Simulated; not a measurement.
Reactions of C$_{3}$H$_{4}$OSi, SMILES `C#C[SiH2]C=O`.

Computed with an electronic-structure code on PBE0-D4/def2-TZVP structures; ΔE is electronic, products minus reactants. CCSD(T)/CBS is the MP2 limit (def2-TZVPP, def2-QZVPP) plus CCSD(T) − MP2 in def2-TZVPP, frozen cores. This one scheme is used for every species. DFT in def2-TZVPP. def2 core potentials past Kr. For In outer-core shells are correlated without core-valence functions, which leaves a few kJ/mol of doubt a bond. One conformer a species, not always the lowest.

```csv
reaction,CCSD(T)/CBS(def2) (kcal/mol)
`C#C[SiH2]C=O` + H–F → `C#C[SiH2]F` + `C=O`,-36.0
`C#C[SiH2]C=O` → `C#CC(=O)[SiH3]`,10.4
`C#C[SiH2]C=O` + `[SiH3][CH2][InH2]` → `O=C[SiH2][CH2][InH2]` + `C#C[SiH3]`,-1.6
`C#C[SiH2]C=O` + H₂O → `C#C[SiH2]O` + `C=O`,?
`C#C[SiH2]C=O` + `O[SiH3]` → `O=C[SiH2]O[SiH3]` + `C#C`,-18.6
`C#C[SiH2]C=O` + `N#[C][AlH][OH]` → `C#C[SiH2]C#N` + `O=[CH][AlH][OH]`,8.1
`C#C[SiH2]C=O` + `N[SiH2]OC[SiH3]` → `C#C[SiH2]C[SiH3]` + `N[SiH2]OC=O`,?
`C#C[SiH2]C=O` → `C=C1[SiH2]C1=O`,17.1
`C#C[SiH2]C=O` + `C=C(O)[SiH3]` → `C=C(O)[SiH2]C=O` + `C#C[SiH3]`,?
`C#C[SiH2]C=O` → `O=C=C=C[SiH3]`,5.8
```

(1) Fill in the missing values. (An estimate is asked.)

Largest T1 diagnostic: 0.018, for `C=C1[SiH2]C1=O`.

## Answers

(1) The program gave: `C#C[SiH2]C=O` + H₂O → `C#C[SiH2]O` + `C=O`: -26.1 kcal/mol; `C#C[SiH2]C=O` + `N[SiH2]OC[SiH3]` → `C#C[SiH2]C[SiH3]` + `N[SiH2]OC=O`: -40.7 kcal/mol; `C#C[SiH2]C=O` + `C=C(O)[SiH3]` → `C=C(O)[SiH2]C=O` + `C#C[SiH3]`: -1.7 kcal/mol.

Wall times of runs on species here (2 to 14 atoms): PBE0-D4/def2-TZVPP single point (23 runs), 0.15 to 4.9 s each on 2 to 4 threads, plus one NVIDIA H100 GPU for one of the runs; PBE0-D4/def2-TZVP vibrational analysis (18 runs), 0.8 s to 4.4 min each on 2 to 4 threads. They ran on various AMD EPYC, Arm Neoverse and Intel Xeon processors (where recorded). Some hosts and some GPUs were shared with other jobs. The program was a development build.
